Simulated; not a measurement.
These are the eigenvalues of the occupied orbitals of an atom or ion with whole-number occupations (eV). Calculated with a radial shooting solver on a logarithmic mesh with Libxc functionals: scalar-relativistic Kohn-Sham, BLYP, spin-polarised, spherical densities, point nucleus.

1s up: -104264.5
1s down: -104264.4
2s up: -19170.46
2s down: -19170.44
2p up: -16146.54
2p down: -16146.51
3s up: -4763.402
3s down: -4763.374
3p up: -3914.388
3p down: -3914.357
3d up: -3129.162
3d down: -3129.133
4s up: -1176.725
4s down: -1176.678
4p up: -899.0849
4p down: -899.0353
4d up: -603.2615
4d down: -603.2067
4f up: -283.5024
4f down: -283.4439
5s up: -253.4786
5s down: -253.3578
5p up: -170.5493
5p down: -170.4261
5d up: -80.1007
5d down: -79.8960
6s up: -45.5190
6s down: -44.7911
6p up: -26.4420
6p down: -25.6411
7s up: -9.8729
7p up: -6.1452

Which element is it, and in what charge state? The configuration may be excited. Open shells, if any, are filled with parallel spins first.

Answer. Z = 88, radium, charge +1: Ra+ in [Hg] 6p5 7s1 7p1. The list shows which subshells hold electrons but not how many an open one holds; the 1s level, -3831.6 hartree, gives Z - s = 87.5 by -(Z - s)^2/2, which with screening and relativity narrows Z to a few neighbours, and the depths of the outer levels then fix element, charge and occupations together.

Timing: the calculation behind this took 0.49 s of wall time on one thread (processor not recorded).
